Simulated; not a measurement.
Program: an electronic-structure code.

The input (input.yaml):

```yaml
crystal:
  periodic: [false, false, false]
  atoms:
    - { symbol: Al, position_ang: [0.002459, 0.303771, 0.030977] }
    - { symbol: F, position_ang: [0.000709, 0.760871, 1.609309] }
    - { symbol: Cl, position_ang: [1.818428, 0.129969, -0.972631] }
    - { symbol: Cl, position_ang: [-1.814872, 0.058876, -0.955074] }
    - { symbol: H, position_ang: [0.072003, -2.333428, 0.775377] }
    - { symbol: H, position_ang: [0.057173, -2.003558, 1.443242] }
basis:
  gaussian: { orbitals: def2-mTZVP }
hamiltonian:
  xc: b3lyp
neb:
  order_check: false
  images: 1
  f_tol: 0.05
  max_iterations: 8
  climbing: false
  final_atoms:
    - { symbol: Al, position_ang: [0.02246109, -0.61330111, -0.31929735] }
    - { symbol: F, position_ang: [0.02077013, -0.09667973, 1.72598376] }
    - { symbol: Cl, position_ang: [1.80777795, 0.34775937, -0.91432319] }
    - { symbol: Cl, position_ang: [-1.80931541, 0.26721012, -0.89766722] }
    - { symbol: H, position_ang: [0.0577862, -2.14019553, 0.04557458] }
    - { symbol: H, position_ang: [0.03642005, -0.84829212, 2.29092942] }
  initial_path:
    images:
      - { positions_ang: [[0.002459, 0.303771, 0.030977], [0.000709, 0.760871, 1.609309], [1.818428, 0.129969, -0.972631], [-1.814872, 0.058876, -0.955074], [0.072003, -2.333428, 0.775377], [0.057173, -2.003558, 1.443242]] }
      - { positions_ang: [[-0.00189844, -0.00445964, -0.00687731], [-0.0003116, 0.0230354, 2.03293678], [1.92842372, -0.01331477, -1.12336124], [-1.93395525, -0.02566038, -1.12019014], [0.08191281, -1.75953728, 0.60326798], [0.06172876, -1.30356233, 1.54542393]] }
      - { positions_ang: [[0.02246109, -0.61330111, -0.31929735], [0.02077013, -0.09667973, 1.72598376], [1.80777795, 0.34775937, -0.91432319], [-1.80931541, 0.26721012, -0.89766722], [0.0577862, -2.14019553, 0.04557458], [0.03642005, -0.84829212, 2.29092942]] }
  spring: -5.0
```

Run as:

```bash
$ dft run input.yaml --threads 2 --pin off --max-ram 3072MiB --backend cpu --events-out ev --progress --plain --runs-dir out
```

Question: What happens when this is run?

Answer: The input was rejected before any iteration.

```
Error: invalid value for `neb.spring`: must be finite and > 0; got -5 eV/Å²
```

Time and hardware: the B3LYP/def2-mTZVP path search behind this (6 atoms in its input) lasted 0.03 s of wall time on 2 threads of Arm Neoverse V1. The host was shared with other jobs. The program was a development build.
